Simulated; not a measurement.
Reactions of B2FH3O2 (`OBB(O)F`).

Calculated with an electronic-structure code (gas phase, PBE0-D4/def2-TZVP geometries, no zero-point term in ΔE). CCSD(T)/CBS adds triple-zeta CCSD(T) − MP2 to the extrapolated MP2 energy (def2 sets, frozen cores). This one scheme is used for every species. Functionals use def2-TZVPP. Elements past krypton have def2 core potentials. For Ge, Sb outer-core shells are correlated without core-valence functions, which leaves a few kJ/mol of doubt a bond. Scalar relativity is left out up to krypton. Each species was taken in one conformer, which may not be the lowest.

```csv
reaction,PBE-D4 (kcal/mol)
`OBB(O)F` + `[NH2][GeH3]` → `OB(F)[NH][GeH3]` + `BO`,-30.2
`OBB(O)F` + CH₃OH → `COB(O)F` + `BO`,-33.8
`OBB(O)F` + H₂O → `OB(O)F` + `BO`,-33.6
`OBB(O)F` + silanol → `OB(F)O[SiH3]` + `BO`,-33.7
`OBB(O)F` + stibine → `O[BH][SbH2]` + `OBF`,-7.2
`OBB(O)F` + CH₃SH → `CSB(O)F` + `BO`,-20.7
`OBB(O)F` + HCl → `OBCl` + `OBF`,-30.0
`OBB(O)F` + `O[SiH2][SiH3]` → `OBO[SiH2][SiH3]` + `OBF`,-38.7
`OBB(O)F` + CH₃OH → `COBO` + `OBF`,-39.2
```

(1) Give the CCSD(T)/CBS values in the same order. (Estimate.)

Largest T1 diagnostic: 0.015, for `O[BH][SbH2]`.

Answers

(1) Computed: -33.0, -36.5, -35.2, -36.8, -8.2, -20.9, -30.2, -40.9, -40.7 kcal/mol.

Wall times of runs on species here (2 to 12 atoms): PBE0-D4/def2-TZVPP single point (20 runs), 0.2 to 6 s each; PBE0-D4/def2-TZVP vibrational analysis (19 runs), 0.8 s to 4.2 min each. They ran on 2 to 4 threads of various AMD EPYC, Arm Neoverse and Intel Xeon processors (where recorded). Some hosts were shared, so the times are rough. The program was a development build.
